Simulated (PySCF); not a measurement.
# How methods differ on the ionisation energy of Pu⁷²⁺

Pu⁷²⁺ [Ar] 3d4 (5D) → Pu⁷³⁺ [Ar] 3d3 (4F), as a difference of total energies. Calculation: PySCF 2.14, in an uncontracted even-tempered set (17 s from 24 bohr⁻², ratio 2.5; 13 p from 31 bohr⁻², ratio 2.5; 7 d from 31 bohr⁻², ratio 2.5; 4 f from 110 bohr⁻², ratio 2.7; 3 g from 170 bohr⁻², ratio 2.7); the spin-free X2C one-electron Hamiltonian (Gaussian nucleus). Correlated levels: outer shells: [Ne] frozen; virtual orbitals above 40 to 60 times the deepest correlated orbital energy dropped. The calculations carry no spin-orbit coupling.

| method | ionisation energy (eV) |
| --- | --- |
| UHF | 9017.2 |
| LDA | 9014.2 |
| PBE | 9013.1 |
| PBE0 | 9014.6 |
| r2SCAN | 9013.3 |
| r2SCAN0 | 9014.8 |
| BHandHLYP | 9015.9 |
| MP2 (outer shells) | 9017.6 |
| SCS-MP2 (outer shells) | 9017.1 |

Spin-orbit coupling is strong in these open shells (close to jj coupling). The scalar numbers leave it out and a first-order estimate fails, so it can dominate the gap to the real levels.

Breit and QED terms and the two-electron picture change are absent.

For comparison: 9130 ± 70 eV (theoretical estimate listed by NIST; NIST Atomic Spectra Database, ionization energies).
